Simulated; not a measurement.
CaCl (SMILES [Cl][Ca]), doublet, geometry from GFN2-xTB (such geometries of metal compounds can be far from the true shape) (the spin is typed, not shown lowest).

Input for the program:
Input:
```yaml
crystal:
  periodic: [false, false, false]
  atoms:
    - {symbol: Ca, position_ang: [-0.00000000, -0.00000000, -1.08674836]}
    - {symbol: Cl, position_ang: [0.00000000, 0.00000000, 1.27852748]}
basis:
  gaussian:
    orbitals: def2-SVP
hamiltonian:
  xc: {name: wB97M-V}
magnetization: {spin_polarized: true, initial_magnetization: 1}
```

Q: Estimate the total energy that the program with WB97M-V/def2-SVP returns for this input.

A: -1137.565359 Ha

Q: Predict the <S^2> from WB97M-V/def2-SVP.

A: 0.750
